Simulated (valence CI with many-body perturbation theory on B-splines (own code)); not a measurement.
## Hyperfine factors and g values of Lr LV

Calculated by configuration interaction combined with many-body perturbation theory (CI+MBPT): three valence electrons over a frozen Dirac-Fock core [Kr] 4d10, radial functions for each j: 8 s, 8 p, 9 d, 9 f, 6 g, 3 h, 2 i, with the one-electron correlation potential Σ1, the two-electron term Σ2, the three-electron term Σ3, Breit, model QED; selected CI, second order for the rest (own B-spline code, finite nucleus).

No measured spectrum was set against this ion. As an estimate, large intervals hold to a few tenths of a per cent, small ones and those within an open d or f shell to about a per cent. Core correlation moves these levels by up to 9100 cm⁻¹, and in measured spectra 5 to 20 % of such shifts remained as error; rates that hang on mixing are uncertain with them. Only levels of the ground parity were solved; by the run's estimate the other parity begins above the list, which can be wrong where configurations are misplaced.

A/g_I is the dipole constant over the nuclear g factor μ/I (μ in nuclear magnetons, uniformly magnetised nucleus), B/Q the quadrupole constant per barn. Both hold the static response of the core; the bare values leave it out. Large factors of s and p1/2 electrons are usually good to 5 to 10 %; those of open d and f shells near neutrality can be off by tens of per cent, and small factors of p3/2, d and f electrons come from cancelling terms and can be off by a factor of two or in sign, in half-filled shells by more. B is blank for J = 1/2, where it vanishes, and for nearly pure S terms. Energies count from the lowest level.

Levels are named by their leading jj configuration (3d3/2^4 stands for four electrons in 3d with j = 3/2), which in mixed levels can hold well under half, so a name can repeat and another be missing. Letters in brackets count levels of one name in rising energy.

| Level | E (cm⁻¹) | g | A/g_I (MHz) | A/g_I bare | B/Q (MHz/b) | B/Q bare |
| --- | --- | --- | --- | --- | --- | --- |
| (4f5/2^3) J=9/2 | 0 | 0.815 | 20900 | 20600 | 2120 | 1950 |
| (4f5/2^3) J=3/2 | 70833 | 0.805 | 21100 | 20700 | -1100 | -1010 |
| (4f5/2^3) J=5/2 | 117000 | 0.806 | 21000 | 20600 | 1460 | 1350 |
| (4f5/2^2 4f7/2) J=11/2 [a] | 209250 | 0.975 | 15600 | 15900 | 6980 | 6230 |
| (4f5/2^2 4f7/2) J=9/2 [a] | 245610 | 0.989 | 15600 | 16000 | -6670 | -6110 |
| (4f5/2^2 4f7/2) J=13/2 | 271490 | 0.995 | 15400 | 15800 | 23700 | 21400 |
| (4f5/2^2 4f7/2) J=5/2 [a] | 273070 | 0.996 | 14600 | 14900 | -13900 | -12700 |
| (4f5/2^2 4f7/2) J=3/2 [a] | 275740 | 1.252 | 7020 | 8440 | -8070 | -7490 |
| (4f5/2^2 4f7/2) J=7/2 [a] | 276530 | 0.984 | 15700 | 16000 | -16000 | -14600 |
| (4f5/2^2 4f7/2) J=15/2 | 304320 | 1.011 | 15100 | 15600 | 40300 | 36400 |
| (4f5/2^2 4f7/2) J=7/2 [b] | 309390 | 1.062 | 12400 | 12900 | 7030 | 6220 |
| (4f5/2^2 4f7/2) J=5/2 [b] | 329680 | 1.081 | 12600 | 13300 | 15600 | 14300 |
| (4f5/2^2 4f7/2) J=1/2 | 329710 | 0.224 | 44500 | 42400 |  |  |
| (4f5/2^2 4f7/2) J=3/2 [b] | 330730 | 1.037 | 14400 | 15000 | 5260 | 4890 |
| (4f5/2^2 4f7/2) J=11/2 [b] | 332740 | 1.032 | 13900 | 14500 | 15700 | 13900 |
| (4f5/2^2 4f7/2) J=9/2 [b] | 359350 | 1.058 | 13000 | 13600 | 17500 | 15700 |
| (4f5/2 4f7/2^2) J=13/2 [a] | 447130 | 1.050 | 12600 | 13100 | 15500 | 13900 |
| (4f5/2^2 4f7/2) J=7/2 [c] | 465280 | 1.211 | 8520 | 9820 | 34600 | 31300 |
| (4f5/2 4f7/2^2) J=9/2 [a] | 484090 | 1.068 | 12800 | 13500 | -10400 | -9400 |
| (4f5/2 4f7/2^2) J=15/2 | 493240 | 1.073 | 12400 | 13000 | 28700 | 25800 |
| (4f5/2 4f7/2^2) J=11/2 [a] | 495140 | 1.093 | 11200 | 11900 | 2570 | 2090 |
| (4f5/2 4f7/2^2) J=7/2 [a] | 497660 | 1.071 | 12200 | 12800 | -13800 | -12500 |
| (4f5/2 4f7/2^2) J=3/2 [a] | 507110 | 1.286 | 3940 | 5210 | -2810 | -2440 |
| (4f5/2 4f7/2^2) J=5/2 [a] | 528580 | 1.167 | 9080 | 10100 | -16800 | -15300 |
| (4f5/2 4f7/2^2) J=9/2 [b] | 530580 | 1.101 | 10600 | 11200 | 10500 | 9460 |
| (4f5/2 4f7/2^2) J=1/2 | 546780 | 0.421 | 35300 | 33600 |  |  |
| (4f5/2 4f7/2^2) J=11/2 [b] | 547650 | 1.081 | 12500 | 13200 | 4930 | 4420 |
| (4f5/2 4f7/2^2) J=13/2 [b] | 553110 | 1.047 | 13400 | 13900 | 20200 | 18400 |
| (4f5/2 4f7/2^2) J=17/2 | 561450 | 1.050 | 13000 | 13600 | 53600 | 48600 |
| (4f5/2 4f7/2^2) J=3/2 [b] | 567380 | 0.998 | 15000 | 15400 | 13800 | 12400 |
| (4f5/2 4f7/2^2) J=5/2 [b] | 580120 | 0.971 | 16700 | 17100 | -1190 | -931 |
| (4f5/2 4f7/2^2) J=7/2 [b] | 600730 | 1.170 | 6690 | 7360 | 37200 | 33700 |
| (4f5/2 4f7/2^2) J=9/2 [c] | 623170 | 1.066 | 13200 | 13900 | 9220 | 8470 |
| (4f5/2 4f7/2^2) J=7/2 [c] | 647470 | 1.047 | 14400 | 15100 | 10400 | 9490 |
| (4f7/2^3) J=15/2 | 701840 | 1.098 | 10500 | 11100 | 23900 | 21600 |
| (4f5/2 4f7/2^2) J=5/2 [c] | 725380 | 0.998 | 16600 | 17200 | 31900 | 28900 |
| (4f7/2^3) J=9/2 | 734290 | 1.116 | 10300 | 11100 | -10500 | -9370 |
| (4f7/2^3) J=11/2 | 758960 | 1.120 | 10200 | 11000 | 4360 | 3960 |
| (4f7/2^3) J=3/2 | 762720 | 1.104 | 10400 | 11000 | -16600 | -14900 |
| (4f7/2^3) J=5/2 | 849740 | 1.006 | 13000 | 13100 | 30500 | 27500 |

Timing: the calculation behind this took 97 s of wall time on one thread of Arm Neoverse V1. The host was shared with other jobs.
